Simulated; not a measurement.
Input (B3LYP/def2-TZVPD):

Input:
```yaml
crystal:
  periodic: [false, false, false]
  atoms:
    - {symbol: Nb, position_ang: [-0.06778164, 0.00000000, 0.00000000]}
    - {symbol: F, position_ang: [0.15439151, 0.00000000, -1.87282443]}
    - {symbol: F, position_ang: [0.15439151, 0.00000000, 1.87282443]}
basis:
  gaussian:
    orbitals: def2-TZVPD
hamiltonian:
  xc: {name: B3LYP}
total_charge: 1
magnetization: {spin_polarized: true, initial_magnetization: 2}
```

Output:

```
Functional definition: B3LYP
integrals: 0.03 GiB planned
765 factors; their error is unknown
mean field: 0.45 GiB planned
mean field evaluation 1: about -6957.5707 eV, gradient 8.3e1 eV
mean field evaluation 2: about -6526.6636 eV, gradient 2.8e2 eV
mean field evaluation 4: about -6978.1697 eV, gradient 1.5e1 eV
mean field evaluation 8: about -6979.1961 eV, gradient 6.6e-2 eV
mean field evaluation 16: about -6979.6078 eV, gradient 2.3e0 eV
mean field evaluation 32: about -6976.8086 eV, gradient 2.1e-4 eV
mean field -6980.73962789 eV, -256.5374496098 hartree, gradient 1.6e-5 eV, S^2 2.005733; 5 other end points of the search recorded, 0 dependent functions left out
reference -6980.73986693 eV, -256.5374583941 hartree; 16, 14 occupied and 104, 106 virtual orbitals, 765 factors
Total energy: -6980.73986693 eV, -256.5374583941 hartree
```

This state (charge 1, triplet) is run at the relaxed geometry of the species with charge 0 and multiplicity 4.
